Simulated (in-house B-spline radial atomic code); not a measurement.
Whole-atom quantities along the 56-electron series, configuration 1s2 2s2 2p6 3s2 3p6 3d10 4s2 4p6 4d10 4f5/2(6) 4f7/2(4). Breit and QED terms are first order and not part of the total energy; the density at the nucleus is averaged over the nuclear charge. Computed with a B-spline radial code for spherical atoms: Dirac-Hartree-Fock, jj configuration that fills j = l - 1/2 first, finite nuclei.

```json
{"ion": "Yb14+", "Z": "70", "E/Z² (Eh)": "-2.8578", "Σ<r²> (bohr²)": "10.85", "n(0)/Z³ (bohr⁻³)": "2.7684", "Lamb diamagnetic shielding (ppm)": "8661.81", "repulsion over attraction": "0.13468", "Breit energy (eV)": "377.48", "self-energy (eV)": "308.11", "vacuum polarisation (eV)": "-52.451"}
{"ion": "Lu15+", "Z": "71", "E/Z² (Eh)": "-2.8756", "Σ<r²> (bohr²)": "10.186", "n(0)/Z³ (bohr⁻³)": "2.8658", "Lamb diamagnetic shielding (ppm)": "8841.18", "repulsion over attraction": "0.1332", "Breit energy (eV)": "396.44", "self-energy (eV)": "325.07", "vacuum polarisation (eV)": "-56.127"}
{"ion": "Hf16+", "Z": "72", "E/Z² (Eh)": "-2.8934", "Σ<r²> (bohr²)": "9.5913", "n(0)/Z³ (bohr⁻³)": "2.9825", "Lamb diamagnetic shielding (ppm)": "9022.24", "repulsion over attraction": "0.13172", "Breit energy (eV)": "416.1", "self-energy (eV)": "342.8", "vacuum polarisation (eV)": "-60.047"}
{"ion": "Ta17+", "Z": "73", "E/Z² (Eh)": "-2.911", "Σ<r²> (bohr²)": "9.0538", "n(0)/Z³ (bohr⁻³)": "3.1007", "Lamb diamagnetic shielding (ppm)": "9204.98", "repulsion over attraction": "0.13024", "Breit energy (eV)": "436.46", "self-energy (eV)": "361.33", "vacuum polarisation (eV)": "-64.207"}
{"ion": "W18+", "Z": "74", "E/Z² (Eh)": "-2.9285", "Σ<r²> (bohr²)": "8.5655", "n(0)/Z³ (bohr⁻³)": "3.223", "Lamb diamagnetic shielding (ppm)": "9389.48", "repulsion over attraction": "0.12876", "Breit energy (eV)": "457.54", "self-energy (eV)": "380.69", "vacuum polarisation (eV)": "-68.623"}
{"ion": "Re19+", "Z": "75", "E/Z² (Eh)": "-2.9459", "Σ<r²> (bohr²)": "8.1197", "n(0)/Z³ (bohr⁻³)": "3.3542", "Lamb diamagnetic shielding (ppm)": "9575.86", "repulsion over attraction": "0.12729", "Breit energy (eV)": "479.36", "self-energy (eV)": "400.91", "vacuum polarisation (eV)": "-73.317"}
{"ion": "Os20+", "Z": "76", "E/Z² (Eh)": "-2.9632", "Σ<r²> (bohr²)": "7.7111", "n(0)/Z³ (bohr⁻³)": "3.4833", "Lamb diamagnetic shielding (ppm)": "9764.13", "repulsion over attraction": "0.12582", "Breit energy (eV)": "501.95", "self-energy (eV)": "422.02", "vacuum polarisation (eV)": "-78.293"}
{"ion": "Ir21+", "Z": "77", "E/Z² (Eh)": "-2.9804", "Σ<r²> (bohr²)": "7.3349", "n(0)/Z³ (bohr⁻³)": "3.6321", "Lamb diamagnetic shielding (ppm)": "9954.5", "repulsion over attraction": "0.12436", "Breit energy (eV)": "525.31", "self-energy (eV)": "444.07", "vacuum polarisation (eV)": "-83.594"}
{"ion": "Pt22+", "Z": "78", "E/Z² (Eh)": "-2.9975", "Σ<r²> (bohr²)": "6.9876", "n(0)/Z³ (bohr⁻³)": "3.7805", "Lamb diamagnetic shielding (ppm)": "10146.9", "repulsion over attraction": "0.12292", "Breit energy (eV)": "549.47", "self-energy (eV)": "467.1", "vacuum polarisation (eV)": "-89.213"}
{"ion": "Au23+", "Z": "79", "E/Z² (Eh)": "-3.0146", "Σ<r²> (bohr²)": "6.6659", "n(0)/Z³ (bohr⁻³)": "3.9408", "Lamb diamagnetic shielding (ppm)": "10341.6", "repulsion over attraction": "0.12148", "Breit energy (eV)": "574.46", "self-energy (eV)": "491.14", "vacuum polarisation (eV)": "-95.188"}
{"ion": "Hg24+", "Z": "80", "E/Z² (Eh)": "-3.0316", "Σ<r²> (bohr²)": "6.367", "n(0)/Z³ (bohr⁻³)": "4.1047", "Lamb diamagnetic shielding (ppm)": "10538.5", "repulsion over attraction": "0.12005", "Breit energy (eV)": "600.27", "self-energy (eV)": "516.24", "vacuum polarisation (eV)": "-101.53"}
{"ion": "Tl25+", "Z": "81", "E/Z² (Eh)": "-3.0485", "Σ<r²> (bohr²)": "6.0888", "n(0)/Z³ (bohr⁻³)": "4.2828", "Lamb diamagnetic shielding (ppm)": "10737.9", "repulsion over attraction": "0.11863", "Breit energy (eV)": "626.96", "self-energy (eV)": "542.46", "vacuum polarisation (eV)": "-108.27"}
{"ion": "Pb26+", "Z": "82", "E/Z² (Eh)": "-3.0654", "Σ<r²> (bohr²)": "5.8292", "n(0)/Z³ (bohr⁻³)": "4.4659", "Lamb diamagnetic shielding (ppm)": "10939.8", "repulsion over attraction": "0.11723", "Breit energy (eV)": "654.52", "self-energy (eV)": "569.84", "vacuum polarisation (eV)": "-115.43"}
{"ion": "Bi27+", "Z": "83", "E/Z² (Eh)": "-3.0823", "Σ<r²> (bohr²)": "5.5863", "n(0)/Z³ (bohr⁻³)": "4.6613", "Lamb diamagnetic shielding (ppm)": "11144.2", "repulsion over attraction": "0.11583", "Breit energy (eV)": "682.99", "self-energy (eV)": "598.42", "vacuum polarisation (eV)": "-123.03"}
{"ion": "Po28+", "Z": "84", "E/Z² (Eh)": "-3.0991", "Σ<r²> (bohr²)": "5.3588", "n(0)/Z³ (bohr⁻³)": "4.8588", "Lamb diamagnetic shielding (ppm)": "11351.4", "repulsion over attraction": "0.11445", "Breit energy (eV)": "712.39", "self-energy (eV)": "628.25", "vacuum polarisation (eV)": "-131.1"}
{"ion": "At29+", "Z": "85", "E/Z² (Eh)": "-3.1159", "Σ<r²> (bohr²)": "5.1452", "n(0)/Z³ (bohr⁻³)": "5.095", "Lamb diamagnetic shielding (ppm)": "11561.5", "repulsion over attraction": "0.11307", "Breit energy (eV)": "742.76", "self-energy (eV)": "659.4", "vacuum polarisation (eV)": "-139.73"}
{"ion": "Rn30+", "Z": "86", "E/Z² (Eh)": "-3.1327", "Σ<r²> (bohr²)": "4.9444", "n(0)/Z³ (bohr⁻³)": "5.2658", "Lamb diamagnetic shielding (ppm)": "11774.1", "repulsion over attraction": "0.11172", "Breit energy (eV)": "774.07", "self-energy (eV)": "691.87", "vacuum polarisation (eV)": "-148.74"}
{"ion": "Fr31+", "Z": "87", "E/Z² (Eh)": "-3.1495", "Σ<r²> (bohr²)": "4.7553", "n(0)/Z³ (bohr⁻³)": "5.514", "Lamb diamagnetic shielding (ppm)": "11990.2", "repulsion over attraction": "0.11036", "Breit energy (eV)": "806.42", "self-energy (eV)": "725.8", "vacuum polarisation (eV)": "-158.46"}
{"ion": "Ra32+", "Z": "88", "E/Z² (Eh)": "-3.1663", "Σ<r²> (bohr²)": "4.5769", "n(0)/Z³ (bohr⁻³)": "5.7657", "Lamb diamagnetic shielding (ppm)": "12209.5", "repulsion over attraction": "0.10902", "Breit energy (eV)": "839.8", "self-energy (eV)": "761.24", "vacuum polarisation (eV)": "-168.77"}
{"ion": "Ac33+", "Z": "89", "E/Z² (Eh)": "-3.1832", "Σ<r²> (bohr²)": "4.4084", "n(0)/Z³ (bohr⁻³)": "6.0749", "Lamb diamagnetic shielding (ppm)": "12432.6", "repulsion over attraction": "0.10769", "Breit energy (eV)": "874.27", "self-energy (eV)": "798.26", "vacuum polarisation (eV)": "-179.84"}
{"ion": "Th34+", "Z": "90", "E/Z² (Eh)": "-3.2001", "Σ<r²> (bohr²)": "4.2491", "n(0)/Z³ (bohr⁻³)": "6.3066", "Lamb diamagnetic shielding (ppm)": "12658.4", "repulsion over attraction": "0.10638", "Breit energy (eV)": "909.77", "self-energy (eV)": "836.92", "vacuum polarisation (eV)": "-191.39"}
{"ion": "Pa35+", "Z": "91", "E/Z² (Eh)": "-3.217", "Σ<r²> (bohr²)": "4.0982", "n(0)/Z³ (bohr⁻³)": "6.6752", "Lamb diamagnetic shielding (ppm)": "12889", "repulsion over attraction": "0.10506", "Breit energy (eV)": "946.49", "self-energy (eV)": "877.36", "vacuum polarisation (eV)": "-204"}
```

Task: With what power of Z does the column «Σ<r²> (bohr²)» change over this range?

Result: A fit of the logarithm of its size against log Z from Z = 70 to 91 has slope -3.67. Unscreened non-relativistic hydrogenic orbitals would give -2.

Time and hardware: 22 timed runs behind this took 0.61 to 1.1 s of wall time each (median 0.9 s), on one thread (processor not recorded).
